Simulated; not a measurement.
Two structures of C₂H₁₀OSi, closed shell, reached by relaxing down either side of one saddle point (PBE0-D4/def2-TZVP). Energies are electronic, without zero-point energy. Program: an electronic-structure code. Basis: def2-TZVPP and def2-QZVPP. Cores are frozen in the correlated methods. Extrapolation: Hartree–Fock as exp(−7.88 √X), correlation as X^−2.97. First:

```json
{"atom": "Si1", "x (Å)": "-0.6466", "y (Å)": "0.5103", "z (Å)": "-0.2686"}
{"atom": "O2", "x (Å)": "0.3905", "y (Å)": "1.5902", "z (Å)": "0.4432"}
{"atom": "C3", "x (Å)": "-1.1813", "y (Å)": "-0.8098", "z (Å)": "0.9364"}
{"atom": "C4", "x (Å)": "0.2834", "y (Å)": "-0.2054", "z (Å)": "-1.7084"}
{"atom": "H5", "x (Å)": "-1.8660", "y (Å)": "1.2327", "z (Å)": "-0.7441"}
{"atom": "H6", "x (Å)": "2.4629", "y (Å)": "0.1934", "z (Å)": "1.2210"}
{"atom": "H7", "x (Å)": "2.9661", "y (Å)": "-0.3167", "z (Å)": "1.4357"}
{"atom": "H8", "x (Å)": "0.0430", "y (Å)": "2.1376", "z (Å)": "1.1478"}
{"atom": "H9", "x (Å)": "-1.7079", "y (Å)": "-0.3808", "z (Å)": "1.7931"}
{"atom": "H10", "x (Å)": "-1.8598", "y (Å)": "-1.5196", "z (Å)": "0.4545"}
{"atom": "H11", "x (Å)": "-0.3189", "y (Å)": "-1.3659", "z (Å)": "1.3132"}
{"atom": "H12", "x (Å)": "-0.3365", "y (Å)": "-0.9209", "z (Å)": "-2.2549"}
{"atom": "H13", "x (Å)": "0.5893", "y (Å)": "0.5801", "z (Å)": "-2.4027"}
{"atom": "H14", "x (Å)": "1.1820", "y (Å)": "-0.7253", "z (Å)": "-1.3664"}
```

Second:

| atom | x (Å) | y (Å) | z (Å) |
| --- | --- | --- | --- |
| Si1 | -0.2197 | -0.1688 | 0.3265 |
| O2 | 1.4221 | 2.8341 | 0.0888 |
| C3 | -1.1925 | -1.6891 | 0.8161 |
| C4 | 0.4313 | -0.2698 | -1.4195 |
| H5 | -1.0911 | 1.0368 | 0.4738 |
| H6 | 1.7417 | 2.2340 | 0.7677 |
| H7 | 0.9165 | 0.0112 | 1.2813 |
| H8 | 0.4779 | 2.8997 | 0.2548 |
| H9 | -1.5628 | -1.6076 | 1.8405 |
| H10 | -2.0524 | -1.8286 | 0.1561 |
| H11 | -0.5701 | -2.5852 | 0.7521 |
| H12 | -0.3875 | -0.3725 | -2.1360 |
| H13 | 0.9918 | 0.6354 | -1.6628 |
| H14 | 1.0948 | -1.1299 | -1.5395 |

Q: Which bonds change from the first to the second?

A: C₂H₈OSi (C[SiH](C)O) + H₂ → C₂H₈Si (C[SiH2]C) + H₂O; bonds formed: Si1–H7, O2–H6; bonds broken: Si1–O2, H6–H7.

Q: Give the saddle point's structure and its height above each. (To be estimated.)

A: Computed: 2.522 eV above the first and 1.778 eV above the second (CCSD(T) at an estimated basis limit (MP2 extrapolated from triple and quadruple zeta, plus CCSD(T) − MP2 in triple zeta)).
```xyz
14
angstrom
Si -0.1548 0.2344 -0.0737
O 0.6150 1.8634 0.5529
C -0.9560 -1.0203 1.0667
C 0.5187 -0.3551 -1.7114
H -1.3586 1.0612 -0.4726
H 1.2742 1.0767 0.9515
H 1.3852 -0.0720 0.7456
H 0.0887 2.3914 1.1672
H -1.1324 -0.5738 2.0503
H -1.9279 -1.3265 0.6698
H -0.3234 -1.8975 1.2123
H -0.3002 -0.6299 -2.3818
H 1.0800 0.4533 -2.1883
H 1.1916 -1.2055 -1.5886
```

No T1 diagnostic of these runs exceeds 0.011.

For scale, one of the runs: CCSD(T)/def2-TZVPP, 275 basis functions, launched by `dft run in.yaml --threads 8 --pin off --events-out ev --progress --plain --max-ram 19148MiB`. The run took 24 s on 8 CPU threads of an Intel Xeon 6975P-C (shared host), with 8.4 GiB of host memory at its peak.
